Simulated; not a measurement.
Q: Coulomb parameter of the 4d shell of neutral niobium in the model configuration [Kr] 4d2 5s1 5p2, as a second difference U = [E(n + 0.5) + E(n - 0.5) - 2 E(n)] / (0.5)^2 with all orbitals relaxed. "Bare": the charge of the atom changes with n. "Screened": the 5p shell takes up the change at fixed total charge, which measures U(4d,4d) + U(5p,5p) - 2 U(4d,5p). Calculated with a radial shooting solver on a logarithmic mesh with Libxc functionals: Dirac Kohn-Sham, BLYP, spin-unpolarised, spherical densities, finite nucleus; open shells are shared between the two j in proportion to 2j + 1; Fermi nuclear charge, rms radius 4.324 fm. Estimate both.

A: U(bare) = 8.365 eV, U(screened by 5p) = 2.274 eV, against the Slater integral F0(4d,4d) = 13.287 eV with frozen orbitals. The step up makes a negative ion, whose loosely bound charge lowers the bare value.

Time and hardware: 5 timed runs behind this needed 0.1 to 0.11 s of wall time each (median 0.1 s), on one thread (processor not recorded).
